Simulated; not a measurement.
Ideal-gas functions of CH$_{3}$AlFI, SMILES `F[CH2][AlH][I]` at 500 K and 1 bar, from a frequency run at PBE0-D4/def2-TZVP.

Molar mass 187.92 g/mol, point group Cs (symmetry number 1), electronic degeneracy 1, moments of inertia 74.897, 419.891, 491.688 u Å². Harmonic wavenumbers (cm⁻¹, unscaled): 64, 71, 293, 352, 367, 546, 643, 684, 1062, 1242, 1272, 1448, 1947, 3006, 3051.

Use S(trans) = R[1.5 ln M + 2.5 ln T − 1.1517]; rotational temperatures θ = 24.2544 K / I; S(rot) = R[ln(√π/σ · √(T³/θAθBθC)) + 1.5]; for each mode x = 1.438777 ν̃/T, S = R[x/(eˣ − 1) − ln(1 − e⁻ˣ)] and H = RT x/(eˣ − 1); 1 cm⁻¹ = 0.0119627 kJ/mol; R = 8.31446 J/(mol·K).

By hand: the entropy, in J/(mol·K).

Translation 184.9. Rotation: θ = 0.3238, 0.0578, 0.0493 K, giving 123.8. Vibration, mode by mode: 22.39, 21.53, 9.98, 8.55, 8.24, 5.36, 4.29, 3.91, 1.66, 1.09, 1.02, 0.68, 0.20, 0.01, 0.01, in all 88.9. Electronic 0.0. Sum 397.6 J/(mol·K).

By hand: H − E and G − E in kJ/mol, counted from the electronic energy.

Zero-point energy ½ × 16048 × 0.0119627 = 96.0; thermal vibration 21.2; translation, rotation and pV give 4 RT = 16.6. H − E = 133.8 kJ/mol, and G − E = 133.8 − 500 × 397.6/1000 = -65.0 kJ/mol.

Vibration gives 22 % of the entropy, 43.9 J/(mol·K) of it from the modes under 150 cm⁻¹: soft modes count most, and the harmonic formula is weakest for them. The sum counts one conformer and one mirror image; others add a mixing term.

Wall times of runs on this molecule (7 atoms): PBE0-D4/def2-TZVP relaxation, 22 s; PBE0-D4/def2-TZVP vibrational analysis, 1.8 min. They ran on 2 threads of Arm Neoverse V2. The hosts were shared with other jobs. The program was a development build.
